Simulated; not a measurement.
Results of a calculation; reference values are marked as such.
Excited configurations of the californium ion Cf+: one electron is placed in a higher orbital outside [Rn] 5f10. The ground configuration is [Rn] 5f10 7s1. Code: a radial shooting solver on a logarithmic mesh with Libxc functionals. Model: scalar-relativistic Kohn-Sham, r2SCAN, spin-unpolarised, spherical densities, finite nucleus; meta-GGA in the generalised Kohn-Sham scheme; Fermi nuclear charge, rms radius 5.84 fm (estimated from 0.836 A^(1/3) + 0.57 fm). Excitation = E - E(ground); binding = E(ion) - E, where the ion is the core of charge +2; n* = 2/sqrt(2 binding) in atomic units, and the quantum defect is n - n*.

outer orbital,excitation (eV),binding (eV),n*,quantum defect,<r> (bohr)
6d,2.848,8.940,2.467,3.533,3.163
6f,8.467,3.320,4.048,1.952,9.100
7p,4.095,7.692,2.660,4.340,5.003
7d,7.407,4.380,3.525,3.475,8.014
7f,9.583,2.205,4.968,2.032,15.68

The Delta-SCF ionisation energy is 11.788 eV (NIST Atomic Spectra Database: 12.0 eV, semi-empirical). Self-interaction in the functional shifts the binding energies and quantum defects, so they are the method's values and not measured ones. Spin polarisation and multiplet splitting are left out, so open shells lie too high by an amount that depends on their filling. Spin-orbit splitting is averaged out at the scalar-relativistic level.

Beside tabulated values, note that spin-unpolarised runs miss the spin-polarisation part of the exchange energy of open shells, and scalar-relativistic runs lack spin-orbit coupling.

Timing: 7 timed runs behind this took 0.15 to 0.18 s of wall time each (median 0.16 s), on one thread of Arm Neoverse V2. The hosts were shared with other jobs.
